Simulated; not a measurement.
A set of 12 reactions (substitution), with CCSD(T)/CBS values in kJ/mol:

```
                                                                               reaction     ΔE
                             `C#C[SiH2]CN` + `[OH][SbH2]` → `C#C[O][SbH2]` + `NC[SiH3]`  120.1
`C[BH][GeH2][SiH3]` + `C[O][Al]([OH])[Cl]` → `C[O][Al]([Cl])[O]C` + `[BH2][GeH2][SiH3]`  114.2
                                                     `C#CCOC` + CH₃OH → `COCOC` + `C#C`    6.3
                                          `CC#CCCCC` + `OB(O)S` → `CCSB(O)O` + `CC#CCC`    1.4
            `C[C@]1(F)O[Si@H]1O` + `C[NH][GeH3]` → `C[N](C)[GeH3]` + `O[Si@H]1O[C@H]1F`   55.5
                                    `BCB(C)F` + `BN[SiH2]Cl` → `BN(C)[SiH2]Cl` + `BCBF`   86.0
                                      `O=C(O)c1ccco1` + `CBO` → `CBOC(=O)O` + `c1ccoc1`   25.6
                                            `C=NC` + `CC(C)(C)O` → `COC(C)(C)C` + `C=N`   35.7
                         `CC(F)C(F)(F)CF` + `[SH][SnH3]` → `FC[S][SnH3]` + `CC(F)C(F)F`   27.8
                                      `CCC(C)C` + `CC(C)(C)O` → `CCC(C)OC(C)(C)C` + CH₄   23.2
                                        `CB1C=N1` + `N[SiH2]N` → `CN[SiH2]N` + `B1C=N1`   93.8
                                                  `C/C(F)=C/N` + H–F → `NC=C(F)F` + CH₄   56.6
```

Gas-phase electronic energies from the program, PBE0-D4/def2-TZVP geometries. CCSD(T)/CBS adds triple-zeta CCSD(T) − MP2 to the extrapolated MP2 energy (def2 sets, frozen cores). This one scheme is used for every species. DFT in def2-TZVPP. B3LYP here is the variant with VWN-RPA as its local correlation; programs differ in this. Elements past krypton have def2 core potentials. For Ge, Sb, Sn outer-core shells are correlated without core-valence functions, which leaves a few kJ/mol of doubt a bond. Scalar relativity is left out up to krypton. Each species was taken in one conformer, which may not be the lowest.

(1) Give the mean, mean absolute and largest difference (level minus CCSD(T)/CBS, kJ/mol) for: PBE-D4, r2SCAN-D4, PBE0-D4, B3LYP-D4, ωB97M-V, PBE, PBE0, B3LYP, MP2/def2-TZVPP, SCS-MP2/def2-TZVPP, CCSD/def2-TZVPP, SCS-MP2/def2-QZVPP, HF/CBS(def2), CCSD/CBS(def2). (Estimate.)

The largest T1 diagnostic in the set is 0.016, for `O=C(O)c1ccco1` (customary mark 0.02).

CCSD(T)/CBS is a level of theory with its own doubt, and the functionals carry their triple-zeta basis error, so these figures describe this set and don't rank the functionals.

## Answers

(1) Computed: 
```
             level  mean  mean absolute  largest
            PBE-D4  -3.6            6.8    -25.4
         r2SCAN-D4  -2.0            5.5    -19.5
           PBE0-D4  -2.1            4.6    -21.1
          B3LYP-D4  -5.3            5.9    -21.0
           ωB97M-V  -2.9            3.9    -15.5
               PBE  -2.4            7.8    -25.9
              PBE0  -1.1            6.1    -21.7
             B3LYP  -3.6            6.4    -21.9
    MP2/def2-TZVPP   1.1            1.9      6.1
SCS-MP2/def2-TZVPP  -1.7            2.2     -5.6
   CCSD/def2-TZVPP  -1.8            3.4     -7.8
SCS-MP2/def2-QZVPP  -0.4            1.8     -3.5
      HF/CBS(def2)  -5.5            9.3    -24.5
    CCSD/CBS(def2)   0.3            1.5     -4.4
```

Wall times of runs on species here (2 to 27 atoms): PBE-D4/def2-TZVPP single point (46 runs), 0.2 to 20 s each on 2 to 4 threads, plus one NVIDIA H100 GPU for 8 of the runs; B3LYP-D4/def2-TZVPP single point (46 runs), 0.25 to 16 s each on 2 to 4 threads, plus one NVIDIA H100 GPU for 8 of the runs; B97M-V/def2-TZVPP single point (38 runs), 0.45 to 17 s each on 2 to 4 threads, plus one NVIDIA H100 GPU for 6 of the runs; CCSD(T)/def2-QZVPP single point (8 runs), 0.75 s to 6 min each on 2 threads, plus one NVIDIA H100 GPU for 2 of the runs; MP2/def2-QZVPP single point (38 runs), 4.4 to 57 s each on 2 to 4 threads, plus one NVIDIA H100 GPU for 8 of the runs; PBE0-D4/def2-TZVP vibrational analysis (32 runs), 1.2 s to 5.4 min each on 2 to 4 threads, plus one NVIDIA H100 GPU for one of the runs. They ran on various AMD EPYC, Arm Neoverse and Intel Xeon processors (where recorded). Some hosts and some GPUs were shared, so the times are rough. The program was a development build.
